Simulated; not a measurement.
Reactions of `B[SiH](O)[SiH3]`.

Computed with an electronic-structure code on PBE0-D4/def2-TZVP structures; ΔE is electronic, products minus reactants. CCSD(T)/CBS is the MP2 limit (def2-TZVPP, def2-QZVPP) plus CCSD(T) − MP2 in def2-TZVPP, frozen cores. This one scheme is used for every species. DFT in def2-TZVPP. B3LYP here is the variant with VWN-RPA as its local correlation; programs differ in this. One conformer a species, not always the lowest.

| reaction | MP2/CBS(def2) (kJ/mol) | B3LYP-D4 (kJ/mol) | PBE0-D4 (kJ/mol) | CCSD(T)/CBS(def2) (kJ/mol) |
| --- | --- | --- | --- | --- |
| `B[SiH](O)[SiH3]` + `BC[SiH2]S` → `BC[SiH2]S[SiH3]` + `B[SiH2]O` | -72 | -54 | -52 | -60 |
| `B[SiH](O)[SiH3]` + `BO` → `BOB` + `O[SiH2][SiH3]` | -133 | -126 | -115 | -126 |
| `B[SiH](O)[SiH3]` + `N=CCl` → `[SiH3]/N=C/Cl` + `B[SiH2]O` | -53 | -43 | -28 | -42 |
| `B[SiH](O)[SiH3]` + `S[SiH]1CO1` → `[SiH3]S[SiH]1CO1` + `B[SiH2]O` | -69 | -53 | -49 | -59 |
| `B[SiH](O)[SiH3]` + `OC(F)F` → `FC(F)O[SiH3]` + `B[SiH2]O` | -84 | -74 | -55 | -77 |
| `B[SiH](O)[SiH3]` + `CN[SiH2]Cl` → `BN(C)[SiH2]Cl` + `O[SiH2][SiH3]` | -165 | -156 | -149 | -157 |
| `B[SiH](O)[SiH3]` + `OB(O)O` → `OB(O)O[SiH3]` + `B[SiH2]O` | -92 | -83 | -65 | -86 |

Largest T1 diagnostic: 0.014, for `BO`.

Wall times of runs on species here (5 to 14 atoms): PBE0-D4/def2-TZVPP single point (17 runs), 0.65 to 6 s each; PBE0-D4/def2-TZVP vibrational analysis (14 runs), 13 s to 3.5 min each. They ran on 2 to 4 threads of various AMD EPYC, Arm Neoverse and Intel Xeon processors (where recorded). Some hosts were shared, so the times are rough. The program was a development build.
